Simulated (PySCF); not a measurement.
# Magnetisability: `CC[Se@+](C)CCF`, [C₅H₁₂FSe]+, charge +1

Molfile (atoms numbered from 1):
```
C5H12FSe
     RDKit          3D

 19 18  0  0  0  0  0  0  0  0999 V2000
   -1.6760   -1.5428    0.1358 C   0  0  0  0  0  0  0  0  0  0  0  0
   -0.7408   -1.0068    1.1958 C   0  0  0  0  0  0  0  0  0  0  0  0
   -0.2575    0.9171    1.0036 Se  0  0  0  0  0  3  0  0  0  0  0  0
   -0.9955    1.4075   -0.7200 C   0  0  0  0  0  0  0  0  0  0  0  0
    1.6776    0.8246    0.6011 C   0  0  0  0  0  0  0  0  0  0  0  0
    1.9827    0.3251   -0.7987 C   0  0  0  0  0  0  0  0  0  0  0  0
    1.2017   -0.7746   -1.0539 F   0  0  0  0  0  0  0  0  0  0  0  0
   -2.6050   -0.9797    0.0840 H   0  0  0  0  0  0  0  0  0  0  0  0
   -1.2040   -1.5727   -0.8418 H   0  0  0  0  0  0  0  0  0  0  0  0
   -1.9283   -2.5668    0.4039 H   0  0  0  0  0  0  0  0  0  0  0  0
    0.2010   -1.5562    1.2046 H   0  0  0  0  0  0  0  0  0  0  0  0
   -1.1991   -1.0616    2.1859 H   0  0  0  0  0  0  0  0  0  0  0  0
   -2.0723    1.5130   -0.5959 H   0  0  0  0  0  0  0  0  0  0  0  0
   -0.5755    2.3733   -0.9987 H   0  0  0  0  0  0  0  0  0  0  0  0
   -0.7767    0.6507   -1.4690 H   0  0  0  0  0  0  0  0  0  0  0  0
    2.0889    0.1562    1.3618 H   0  0  0  0  0  0  0  0  0  0  0  0
    2.0864    1.8251    0.7512 H   0  0  0  0  0  0  0  0  0  0  0  0
    1.7546    1.0641   -1.5725 H   0  0  0  0  0  0  0  0  0  0  0  0
    3.0281    0.0139   -0.8845 H   0  0  0  0  0  0  0  0  0  0  0  0
  1  2  1  0
  3  2  1  6
  3  4  1  0
  3  5  1  0
  5  6  1  0
  6  7  1  0
  1  8  1  0
  1  9  1  0
  1 10  1  0
  2 11  1  0
  2 12  1  0
  4 13  1  0
  4 14  1  0
  4 15  1  0
  5 16  1  0
  5 17  1  0
  6 18  1  0
  6 19  1  0
M  CHG  1   3   1
M  END
```

Method: PySCF, GIAO B97-2/pcSseg-1 magnetisability, rotational g tensor and spin-rotation constants, non-relativistic, gas phase. Geometry: GFN2-xTB.

The calculation is non-relativistic, which matters for the atoms heavier than Zn. For an ion the centre-of-mass motion in the field is neglected.

Question: How diamagnetic is it, and how anisotropic?

Answer: Isotropic -1520 × 10⁻³⁰ J/T², or -91.5 × 10⁻⁶ cm³/mol; principal values -1601, -1505, -1453 × 10⁻³⁰ J/T², anisotropy 130 × 10⁻³⁰ J/T² (root of half the summed squared differences of the principal values). The susceptibility is in cgs units.

Question: Split it along the inertial axes a, b, c into diamagnetic and paramagnetic parts about the centre of mass, with the quadrupole moment.

Answer: 
| axis | χ (10⁻⁶ cm³/mol) | diamagnetic (10⁻⁶ cm³/mol) | paramagnetic (10⁻⁶ cm³/mol) | summed x² of all electrons (Å²) | quadrupole Θ (D Å) |
| --- | --- | --- | --- | --- | --- |
| a | -90.0 | -714.2 | 624.2 | 142.1 | +6.95 |
| b | -93.9 | -861.2 | 767.3 | 107.5 | -6.89 |
| c | -90.7 | -1058.9 | 968.2 | 60.9 | -0.06 |

Anisotropies 2χaa − χbb − χcc = +4.6 and 2χbb − χaa − χcc = -7.0 × 10⁻⁶ cm³/mol. Θ is traceless in Buckingham's convention.

Question: And the rotational g tensor?

Answer: 
```
axis  rotational constant (GHz)        g  nuclear part  electronic part
   a                     1.9698  +0.0062        0.5838          -0.5776
   b                     1.5967  +0.0140        0.5896          -0.5756
   c                     1.2186  +0.0066        0.5609          -0.5543
```
Asymmetric top; isotopes 12C, 19F, 1H, 80Se; no vibrational averaging.

Cost: the PySCF run behind this (19 atoms in its input) took 79 s on one thread of Arm Neoverse N1, with a peak memory of 1 GiB. The host was shared, so the time is rough.
